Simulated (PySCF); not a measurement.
**Telling isomers of C5H5F3 apart by NMR**

- J: B3LYP/pcJ-1 (spin–dipole term left out of most H,H and C,H couplings)
- coordinates at the GFN2-xTB level
- GIAO PBE0/pcSseg-1 shieldings
- code: PySCF 2.14.0 with density-fitted response routines
- non-relativistic, no solvent, rapidly exchanging positions averaged, one conformer

δ = σ(ref) − σ, references computed at the same level: 1H, 13C vs TMS. Multiplet labels drop J under 1 Hz and among equivalent protons, and merge close values. Unscaled 3J(H,H) run several per cent high. Splittings of carbon signals by F and P are missing where no couplings were computed. Where no couplings were computed, multiplicities follow the n + 1 count of equivalent neighbours, and m marks all less simple cases (inequivalent or close neighbours, rings, F or P nearby). Vicinal couplings that depend on rotamer populations or ring flexing (ring, CH–CH, X–H and H–F types) are those of the one conformer. One-bond C–F couplings are unscaled and too large by tens of Hz. Shifts are as computed. Against solution values, carbons near 30 ppm lie about +3 ppm off and those near 130 ppm about +5 ppm. Of 1211 compounds with measured shifts, 218 miss one by over three times the rms of a fit or turn the order of signals round; such compounds aren't used in these exercises.

(1) Tabulate the signals of `CC=C=CC(F)(F)F`, `CC#CCC(F)(F)F`, `C=C1C[C@H]1C(F)(F)F`, `FC(F)=C(F)C1CC1` and their relative energies.

(2) What is the quickest way to tell CC=C=CC(F)(F)F from C=C1C[C@H]1C(F)(F)F?

(3) What is the quickest way to tell CC=C=CC(F)(F)F from CC#CCC(F)(F)F?

(4) What is the quickest way to tell CC=C=CC(F)(F)F from FC(F)=C(F)C1CC1?

## Answers

(1) 
```json
{"SMILES": "CC=C=CC(F)(F)F", "carbon types": "2×C 2×CH 1×CH3", "δC": "219.1, 132.9, 100.4, 91.2, 17.1", "δH": "5.90 (m, 1H), 5.51 (m, 1H), 1.95 (m, 3H)", "E rel. (kcal/mol)": "1.6"}
{"SMILES": "CC#CCC(F)(F)F", "carbon types": "3×C 1×CH2 1×CH3", "δC": "134.6, 88.7, 74.9, 29.5, 4.5", "δH": "3.01 (qq, 2H), 2.04 (t, 3H)", "E rel. (kcal/mol)": "0.0"}
{"SMILES": "C=C1C[C@H]1C(F)(F)F", "carbon types": "2×C 1×CH 2×CH2", "δC": "135.1, 134.2, 114.8, 20.8, 9.6", "δH": "6.21 (br s, 1H), 6.04 (br s, 1H), 1.98 (m, 1H), 1.60 (m, 1H), 1.49 (m, 1H)", "E rel. (kcal/mol)": "3.1"}
{"SMILES": "FC(F)=C(F)C1CC1", "carbon types": "2×C 1×CH 2×CH2", "δC": "167.8, 138.6, 10.4, 6.1", "δH": "1.59 (m, 1H), 0.89 (m, 2H), 0.83 (m, 2H)", "E rel. (kcal/mol)": "15.7"}
```

Energies are electronic energies at PBE0/pcSseg-1 on these geometries, without zero-point or thermal terms, each for the one conformer computed, which needn't be the lowest.

(2) Both give the same number of carbon signals, but DEPT or the intensities differ. The first has a central carbon of an allene (C) at 219.1 ppm, the second a terminal =CH2 carbon at 114.8 ppm. Their most deshielded carbons lie at 219.1 and 135.1 ppm.

(3) Both give the same number of carbon signals, but DEPT or the intensities differ. The first has a central carbon of an allene (C) at 219.1 ppm, the second a propargylic sp3 CH2 at 29.5 ppm. Their most deshielded carbons lie at 219.1 and 134.6 ppm. In the proton spectra the most deshielded non-exchanging signals are 5.90 (m, 1H) and 3.01 (qq, J = 7.8, 3.5 Hz, 2H).

(4) Count the carbon signals: 5 against 4. The first has a terminal carbon of a cumulated C=C=C unit (CH) at 100.4 ppm, the second a three-membered-ring carbon (CH) at 10.4 ppm. Their most deshielded carbons lie at 219.1 and 167.8 ppm. In the proton spectra the most deshielded non-exchanging signals are 5.90 (m, 1H) and 1.59 (m, 1H).

Wall times with 13 atoms in the input: PBE0/pcSseg-1 NMR shielding (4 runs), 13 to 23 s each; B3LYP/pcJ-1 indirect spin-spin coupling (2 runs), 69 to 73 s each. They ran on one thread (processor not recorded). This isn't a like-for-like benchmark.
